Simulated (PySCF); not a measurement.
# Two-component Hartree-Fock for Lr⁸⁴⁺ (lawrencium, charge +84)

Start: [Ar] 3d1; 3d3/2 filled at m_j = +3/2. Calculated with PySCF 2.14 in an uncontracted even-tempered set (14 s from 36 bohr⁻², ratio 2.8; 13 p from 47 bohr⁻², ratio 2.8; 8 d from 47 bohr⁻², ratio 2.8; 3 f from 140 bohr⁻², ratio 3): generalised Hartree-Fock with the X2C-1e Hamiltonian and a Gaussian nucleus; one run each with spin-orbit coupling (SO) switched off, then screened by Boettger's factors.

| spinor shell | electrons | ε, spin-free (eV) | ε, screened SO (eV) | weight of nominal j (screened SO) | rms radius, screened SO (bohr) |
| --- | --- | --- | --- | --- | --- |
| 1s1/2 | 2 | -161891.3 | -161728.2 | 1.000 | 0.0127 |
| 2s1/2 | 2 | -37942.7 | -37890.4 | 1.000 | 0.0513 |
| 2p1/2 | 2 | -31745.6 | -36979.2 | 1.000 | 0.0424 |
| 2p3/2 | 4 | -31745.6 | -30062.4 | 1.000 | 0.0532 |
| 3s1/2 | 2 | -14751.9 | -14735.9 | 1.000 | 0.127 |
| 3p1/2 | 2 | -12978.6 | -14374.3 | 1.000 | 0.119 |
| 3d3/2 | 1 | -11917.1 | -12132.3 | 1.000 | 0.117 |

Problem. Where does 3p3/2 lie, and what is the 3p spin-orbit splitting (screened SO)?

Solution. At -12510.8 eV, 1863.5 eV above 3p1/2.

```csv
quantity,spin-free,screened SO
E (hartree),-28292.94443,-28483.70348
M_J,3/2,3/2
⟨J²⟩,3.750,3.750
⟨L²⟩,6.000,6.281
⟨S²⟩,0.750,1.031
```

Each row is a mean over spinors that exchange with the open shell spreads, by up to 41.874 eV (3p1/2).

Breit and QED terms are absent; they matter most for the inner s and p1/2 levels.

Densities and radii are taken from the X2C orbitals without a picture-change correction, which distorts them close to the nucleus.

Without spin-orbit coupling the j labels of p, d and f shells carry no meaning; the spin-free column gives the mean over the occupied spinors of each nl shell.
